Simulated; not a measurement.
ThO2(H2O)4 in a box, plane waves

DFT PBE, spin-orbit coupling, plane waves, PAW, molecule in a box. The geometry was relaxed with Gaussian bases (B3LYP; Th Stuttgart RSC 1997 with ECP60, O def2-SVP, H def2-SVP).

```yaml
crystal:
  lattice:
    - [15.32, 0.0, 0.0]
    - [0.0, 15.32, 0.0]
    - [0.0, 0.0, 12.96]
  atoms:
    - { symbol: Th, position: [0.49991775, 0.49991775, 0.50006481] }
    - { symbol: O, position: [0.49991775, 0.49991775, 0.65290741] }
    - { symbol: O, position: [0.49991775, 0.49991775, 0.34722222] }
    - { symbol: O, position: [0.67379504, 0.50218407, 0.50006481] }
    - { symbol: H, position: [0.70610248, 0.48395431, 0.56046528] }
    - { symbol: H, position: [0.70610248, 0.48395431, 0.43966358] }
    - { symbol: O, position: [0.49765209, 0.67379504, 0.50006481] }
    - { symbol: H, position: [0.5158812, 0.70610248, 0.56046528] }
    - { symbol: H, position: [0.5158812, 0.70610248, 0.43966358] }
    - { symbol: O, position: [0.32604112, 0.49765209, 0.50006481] }
    - { symbol: H, position: [0.29373368, 0.5158812, 0.56046528] }
    - { symbol: H, position: [0.29373368, 0.5158812, 0.43966358] }
    - { symbol: O, position: [0.50218407, 0.32604112, 0.50006481] }
    - { symbol: H, position: [0.48395431, 0.29373368, 0.56046528] }
    - { symbol: H, position: [0.48395431, 0.29373368, 0.43966358] }
basis:
  ecutwfc: 420
  ecutrho_ratio: 4
kpoints:
  mp_grid: { grid: [1, 1, 1] }
hamiltonian:
  xc: pbe
scf:
  occupations: { method: gaussian, width: 0.01 }
output:
  forces: true
  eigenvalues: true
  populations: true
  hubbard: { sites: [{ species: Th, l: f }] }
  write_density: true
  write_potential: true
  elf: true
  volumetric_format: npy
magnetization:
  noncollinear: true
  spin_orbit: true
```

Command:
```sh
dft run input.yaml --threads 4 --pin off --max-ram 8192MiB --backend cpu --events-out ev --progress --plain --runs-dir out
```
It took 36 s on 4 threads of Arm Neoverse V2, with other jobs on the host, peak memory 4.4 GiB.

Problem. How does the SCF go?

Solution. 
```
SCF iter   1: F=—  HF=-16856.450466 eV  |F-HF|=—  |Δ(HF+E_count)|=         —  Δρ=3.63e-2
preconditioner: auto → Resta (q_TF=auto, 1.402 Å⁻¹)  ε∞=1.1  [insulator: Δε(μ)=7.026 eV  Ē_g=12.462 eV  σ=0.010 eV  W_gap=1.00  n_
spin=Noncollinear: Resta preconditioning applied to the charge; magnetization (m_x, m_y, m_z) channels mix plain (no charge-respon
SCF iter   2: F=—  HF=-16842.931478 eV  |F-HF|=—  |Δ(HF+E_count)|=    1.35e1  Δρ=1.45e-2
SCF iter   3: F=—  HF=-16841.348129 eV  |F-HF|=—  |Δ(HF+E_count)|=    1.58e0  Δρ=8.78e-3
...
SCF iter   6: F=—  HF=-16840.799017 eV  |F-HF|=—  |Δ(HF+E_count)|=   9.75e-3  Δρ=3.19e-4
SCF iter   7: F=—  HF=-16840.799374 eV  |F-HF|=—  |Δ(HF+E_count)|=   3.57e-4  Δρ=1.52e-4
SCF iter   8: F=—  HF=-16840.799107 eV  |F-HF|=—  |Δ(HF+E_count)|=   2.66e-4  Δρ=3.83e-5
SCF iter   9: F=—  HF=-16840.799215 eV  |F-HF|=—  |Δ(HF+E_count)|=   1.07e-4  Δρ=8.73e-6
SCF iter  10: F=-16840.799214 eV  HF=-16840.799214 eV  |F-HF|=1.09e-8  |Δ(HF+E_count)|=   4.64e-7  Δρ=7.29e-7
```

Problem. Which levels lie next to the highest filled one (eV, counted from it)?

Solution. Filled: -2.14, -2.14, -2.04, -2.04, -1.59, -1.59, -1.40, -1.40, 0.00, 0.00. Empty: 0.95, 0.95, 1.51, 1.51, 1.53, 1.53, 1.63, 1.63.

Problem. How is the f shell of Th1 filled?

Solution. Natural occupations, full = 1; spinor: 0.00, 0.00, 0.00, 0.00, 0.01, 0.01, 0.01, 0.01, 0.12, 0.12, 0.12, 0.12, 0.30, 0.30; in all 1.15 e. Spin moment (0.00, 0.00, 0.00) μB, orbital moment (0.00, 0.00, 0.00) μB.

Problem. What forces are left at this geometry, relaxed with Gaussian bases (eV/Å)?

Solution. 
```
Th   0.00  0.00  0.00
O    0.00  0.00 -0.24
O    0.00  0.00  0.24
O   -0.04  0.10  0.00
H    0.05 -0.05  0.07
H    0.05 -0.05 -0.07
O   -0.10 -0.04  0.00
H    0.05  0.05  0.07
H    0.05  0.05 -0.07
O    0.04 -0.10  0.00
H   -0.05  0.05  0.07
H   -0.05  0.05 -0.07
O    0.10  0.04  0.00
H   -0.05 -0.05  0.07
H   -0.05 -0.05 -0.07
```

The Gaussian-basis geometry is a saddle point of its own level.

The forces come from the other functional as well as from the basis.
